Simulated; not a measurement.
The structure below was handed to an optimiser as a first guess. [TeF3]+ (intended: SMILES F[Te+](F)F), bond Te1-F3 stretched by 0.5 A.

```xyz
4

Te    -0.1654     0.2120     0.8198
F     -1.2603    -1.0053    -0.0813
F      0.0558     1.5532    -1.1200
F      1.3698    -0.7599     0.3816
```
Charge +1, spin multiplicity 1.

Method: PBE/def2-TZVP with def2 ECPs, restricted as run.

After 7 energy evaluations the energy has fallen by 180.8 kJ/mol and the intended bonds are there. Against the start: Newly counted as bonds: Te1–F3 (2.37 → 1.84 Å). The end point (C3v): minimum.

Final geometry:
Distances (Å): Te1–F2 1.844, Te1–F3 1.844, Te1–F4 1.844; angles (°): F2–Te1–F3 96.0, F2–Te1–F4 96.0, F3–Te1–F4 96.0.

Bonds are judged by distance (1.2 times the sum of covalent radii, 1.32 for bridging hydrogen, 1.5 where pieces are held stiffly; atoms across a flat four-ring of two O, N, S or halogen bridges, and doubly bridged s-block atoms, are not joined).
